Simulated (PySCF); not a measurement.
C₉H₁₄.
Geometry (PBE0-D3(BJ)/def2-SVP, Å), atoms numbered from 1 in this order:
```xyz
23
C9H14 angstrom
C      2.6061    1.2098   -0.3378
C      2.3989    0.0963    0.3777
C      1.1026   -0.4546    0.7912
C      1.0895   -1.5299    1.5993
C     -0.1537    0.2072    0.2881
C     -0.4529   -0.0494   -1.2024
C     -1.9382    0.3207   -1.3866
C     -2.5202    0.4502    0.0377
C     -1.4726   -0.1857    0.9492
H      3.6191    1.5412   -0.5772
H      1.7858    1.8318   -0.7049
H      3.2717   -0.4730    0.7181
H      0.1631   -1.9768    1.9641
H      2.0246   -1.9937    1.9250
H     -0.0325    1.2980    0.4269
H      0.2176    0.5039   -1.8747
H     -0.2899   -1.1200   -1.4067
H     -2.0550    1.2599   -1.9480
H     -2.4639   -0.4516   -1.9679
H     -3.5123   -0.0139    0.1401
H     -2.6407    1.5127    0.3035
H     -1.5438    0.1381    1.9987
H     -1.5824   -1.2835    0.9343
```

The closed-shell ground state was solved at several levels (PySCF, density fitting, gas phase, non-relativistic).

```csv
level,basis functions,total energy (Eh),HOMO (eV),LUMO (eV),gap (eV),dipole (D)
PBE0/pcSseg-1,223,-350.8703,-6.65,-0.75,5.90,0.35
wB97X-D/pcSseg-1,223,-351.1817,-8.41,1.00,9.41,0.36
```

Question: Estimate the row for wB97X-D/def2-SVPD, a basis of 292 functions; the other rows only guide the guess.

Answer: Total energy -350.9942 Eh, HOMO -8.42 eV, LUMO 0.95 eV, gap 9.37 eV, dipole 0.39 D.

Question: Over all these levels, which gives the widest orbital gap and which the narrowest?

Answer: wB97X-D/pcSseg-1 (range-separated hybrid) has the widest, 9.41 eV, and PBE0/pcSseg-1 (global hybrid, 25 % exact exchange) the narrowest, 5.90 eV. The two share the basis. From the narrowest to the widest the HOMO moves by -1.76 eV and the LUMO by +1.75 eV.

Question: How far do the dipole and the HOMO energy spread over the levels?

Answer: The dipole runs from 0.35 to 0.39 D (mean 0.37 D) and the HOMO from -8.42 to -6.65 eV.

One conformer stands for the species.

wB97X-D is run here without its empirical dispersion term; that term would change no orbital, density or response property at a fixed geometry.

Wall-clock times with 23 atoms in the input: PBE0/pcSseg-1 NMR shielding, 50 s; wB97X-D/pcSseg-1 NMR shielding, 54 s; TDDFT wB97X-D/def2-SVPD, 3.2 min. They ran on one thread (processor not recorded). This isn't a like-for-like benchmark.
